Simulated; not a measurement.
All-electron atom: neutral astatine in [Hg] 6p5 (the NIST ground configuration). All-electron calculation, scalar-relativistic Kohn-Sham, PBEsol, spin-polarised, spherical densities, finite nucleus; open shells are filled with parallel spins first (spin-orbit coupling, left out, can overturn this in heavy ions); Fermi nuclear charge, rms radius 5.5391 fm; hard spherical wall at 20 bohr. Program: a radial shooting solver on a logarithmic mesh with Libxc functionals.

Normalised radial functions P(r) = r R(r), r in bohr:

r	6s down	6p up	6p down
0.002005	0.0658	0.0034	0.0034
0.003163	0.0828	0.0071	0.0071
0.00499	0.0954	0.0145	0.0145
0.007873	0.0926	0.0285	0.0285
0.01242	0.0575	0.0525	0.0524
0.0196	-0.0220	0.0851	0.0849
0.03117	-0.1215	0.1083	0.1081
0.04918	-0.1330	0.0736	0.0735
0.07759	0.0431	-0.0525	-0.0524
0.1224	0.2095	-0.1508	-0.1505
0.1932	-0.0464	0.0137	0.0137
0.3072	-0.2820	0.2155	0.2150
0.4847	0.2370	-0.0866	-0.0866
0.7647	0.3291	-0.3241	-0.3232
1.207	-0.5259	0.1750	0.1760
1.904	-0.8181	0.6735	0.6703
3.027	-0.3680	0.5615	0.5597
4.777	-0.0592	0.2079	0.2143
7.536	-0.0025	0.0322	0.0357

6s down: eigenvalue -19.135 eV, 5 radial nodes at r = 0.0176, 0.0715, 0.184, 0.411, 0.930 bohr, <r> = 1.95 bohr, 90 % of the charge inside 2.83 bohr. 6p up: eigenvalue -6.955 eV, 4 radial nodes at r = 0.0661, 0.189, 0.445, 1.07 bohr, <r> = 2.62 bohr, 90 % of the charge inside 3.91 bohr. 6p down: eigenvalue -6.388 eV, 4 radial nodes at r = 0.0661, 0.189, 0.445, 1.07 bohr, <r> = 2.64 bohr, 90 % of the charge inside 3.96 bohr.

Timing: the calculation behind this took 0.28 s on one thread (processor not recorded).
